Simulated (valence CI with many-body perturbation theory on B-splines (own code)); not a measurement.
## Hyperfine factors and g values of Md20+

Computed by configuration interaction combined with many-body perturbation theory (CI+MBPT): three valence electrons over a frozen Dirac-Fock core [Xe] 4f14 5d10, radial functions for each j: 7 s, 7 p, 7 d, 7 f, 4 g, 2 h, with the one-electron correlation potential Σ1 (screened to all orders), the two-electron term Σ2, the three-electron term Σ3, Breit, model QED; selected single and double excitations, second order for the rest, scaled by the run's own slope (own B-spline code, finite nucleus).

No measured levels were compared; by estimate terms of the open shell hold to a few per cent of their energy, and close levels can change places; configurations with another count of f electrons can be misplaced by thousands of cm⁻¹. Excitations out of the core, of the other parity, are not computed and may begin above about 119 eV (a cautious bound); beyond it only levels of the ground parity were kept, without lifetimes.

A/g_I is the dipole constant over the nuclear g factor μ/I (μ in nuclear magnetons, uniformly magnetised nucleus), B/Q the quadrupole constant per barn. Both hold the static response of the core; the bare values leave it out. Large factors of s and p1/2 electrons are usually good to 5 to 10 %; those of open d and f shells near neutrality can be off by tens of per cent, and small factors of p3/2, d and f electrons come from cancelling terms and can be off by a factor of two or in sign, in half-filled shells by more. B is blank for J = 1/2, where it vanishes, and for nearly pure S terms. Energies count from the lowest level.

Levels are named by their leading jj configuration (3d3/2^4 stands for four electrons in 3d with j = 3/2), which in mixed levels can hold well under half, so a name can repeat and another be missing. Letters in brackets count levels of one name in rising energy.

```tsv
Level	E (eV)	g	A/g_I (MHz)	A/g_I bare	B/Q (MHz/b)	B/Q bare
(5f5/2 6s^2) J=5/2	0.000	0.855	2200	2460	4280	3290
(5f7/2 6s^2) J=7/2	3.605	1.141	1480	1900	5050	3570
(6s^2 6p1/2) J=1/2	15.232	0.664	269000	255000		
(5f5/2^2 6s) J=7/2	16.409	0.693	-80000	-75600	3420	2580
(5f5/2^2 6s) J=9/2	17.277	0.984	70000	66400	3420	2560
(5f5/2^2 6s) J=3/2	17.797	0.474	-146000	-139000	-1260	-909
(5f5/2^2 6s) J=5/2	18.471	1.048	122000	116000	-1730	-1270
(5f5/2 5f7/2 6s) J=11/2 [a]	19.987	1.127	60100	57300	4350	3040
(5f5/2 5f7/2 6s) J=9/2 [a]	20.455	1.101	19300	18900	2000	1330
(5f5/2 5f7/2 6s) J=7/2 [a]	20.537	1.186	52900	50700	-567	-545
(5f5/2 5f7/2 6s) J=9/2 [b]	21.467	1.035	15200	14900	2580	1870
(5f5/2 5f7/2 6s) J=5/2 [a]	21.711	1.027	-43300	-40300	-1010	-832
(5f5/2 5f7/2 6s) J=7/2 [b]	21.846	0.971	-33400	-31200	209	155
(5f5/2^2 6s) J=1/2	21.950	2.459	644000	611000		
(5f5/2 5f7/2 6s) J=13/2	22.045	1.202	58700	56200	6020	4130
(5f5/2 5f7/2 6s) J=3/2 [a]	23.260	1.381	21700	21500	1660	1120
(5f5/2 5f7/2 6s) J=5/2 [b]	23.302	1.266	119000	113000	-2270	-1710
(5f5/2 5f7/2 6s) J=11/2 [b]	23.551	1.005	-49200	-45800	7270	5170
(5f5/2 5f7/2 6s) J=3/2 [b]	24.262	1.214	64800	61700	-1340	-951
(5f7/2^2 6s) J=9/2	24.553	1.196	83600	79400	27.6	73.1
(5f7/2^2 6s) J=13/2	25.287	1.103	59100	56100	8710	6300
(5f5/2 5f7/2 6s) J=1/2	25.566	0.931	-142000	-135000		
(5f7/2^2 6s) J=7/2	25.801	1.079	-74900	-69900	-839	-632
(5f7/2^2 6s) J=11/2	25.953	1.010	-53700	-50200	6990	4990
(5f7/2^2 6s) J=5/2	26.888	1.338	149000	141000	-3050	-2090
(5f7/2^2 6s) J=3/2	28.159	1.188	-136000	-127000	-2570	-1840
(5f5/2 6s 6p1/2) J=5/2 [a]	30.565	0.717	-42800	-40100	2760	1860
(5f7/2^2 6s) J=1/2	32.043	1.944	745000	703000		
(5f5/2 6s 6p1/2) J=7/2	32.748	1.015	136000	128000	-3580	-4020
(5f5/2 6s 6p1/2) J=3/2	33.485	0.632	-198000	-187000	-646	-1020
(5f5/2 6s 6p1/2) J=5/2 [b]	33.694	1.070	93500	88700	7560	6480
(5f7/2 6s 6p1/2) J=7/2 [a]	34.746	1.244	46100	44200	2380	1070
(5f5/2^3) J=9/2	35.589	0.787	3480	2890	711	582
(5f7/2 6s 6p1/2) J=9/2	36.934	1.198	113000	107000	-5930	-6660
(5f7/2 6s 6p1/2) J=5/2	37.507	1.039	-130000	-122000	-507	-1360
(5f7/2 6s 6p1/2) J=7/2 [b]	37.764	1.041	-355	268	8500	6860
(5f5/2^3) J=3/2	37.917	0.759	3130	2400	-390	-346
(5f5/2^2 5f7/2) J=11/2 [a]	38.450	0.975	1990	2190	1380	938
(5f5/2^3) J=5/2	39.426	0.781	3600	2880	822	615
(5f5/2^2 5f7/2) J=9/2	39.945	1.009	1820	2310	-1330	-1010
```

Timing: the calculation behind this took 1.7 min on one thread of Intel Xeon at 2.3 GHz. The host was shared with other jobs.
